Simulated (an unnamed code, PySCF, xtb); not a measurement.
Pulling on the Mg1–H2 bond in H2Mg (SMILES [MgH2]) (multiplicity 1 held, fragments rigid). Energies count from the point at 1.700 Å.
Geometry at that point (charge 0, multiplicity 1):
```xyz
3

Mg     0.000     0.000     0.000
H      0.000     0.000    -1.700
H      0.000     0.000     1.700
```

R- and RO- levels are restricted; in cc, def2 and unpolarised 6-31G sets they are followed outwards from rest. U- levels take the lowest unrestricted solution at each point, which mixes spins at long bonds. Active spaces are followed from a long bond inwards. Full CI gives the lowest state of the spin. Curves can end on different states.

Frozen-core correlation. Rows in 6-31G* carry no dispersion term and start afresh at each structure (6-31G* with six Cartesian d functions). MP2/6-31G* freezes PySCF's default core, which is smaller on s-block atoms.

Run with the unnamed code; PySCF for 6-31G* rows; xtb for the GFN methods. Values without a source in brackets are computed. The GFN methods have no spin term and hold the electronic entropy of 300 K.

| level | energy at R = 5.439 Å (kJ/mol) |
|---|---|
| GFN2-xTB | 372.7 |
| R-HF/6-31G* | 575.4 |
| U-r2SCAN/def2-TZVPP | 290.2 |
| U-B3LYP/def2-TZVPP | 302.1 |
| R-MP2/6-31G* | ? |
| R-CCSD/def2-TZVPP | 314.9 |
| R-CCSDT(Q)/def2-TZVPP | 300.5 |
| SC-NEVPT2 on CASSCF(2,2)/def2-TZVPP | 285.4 |
| FCI/def2-TZVPP | 301.1 |

At this long bond R-CCSD ends too high (314.9 kJ/mol against 301.1 from full CI in the same basis), which is a failure of the method on a closed-shell reference and not the bond's true energy.

What belongs in the gaps?


- R-MP2/6-31G*, energy at R = 5.439 Å (kJ/mol): 397.6

Doubts at one or more of the structures used: a restricted determinant that unrestricted orbitals would lower (R-HF/6-31G*, R-MP2/6-31G*, R-CCSD/def2-TZVPP, R-CCSDT(Q)/def2-TZVPP); a spin-contaminated determinant (U-r2SCAN/def2-TZVPP, U-B3LYP/def2-TZVPP); other coupled-cluster roots lie near (R-CCSD/def2-TZVPP, R-CCSDT(Q)/def2-TZVPP); T1 above 0.05 (R-CCSD/def2-TZVPP, R-CCSDT(Q)/def2-TZVPP).
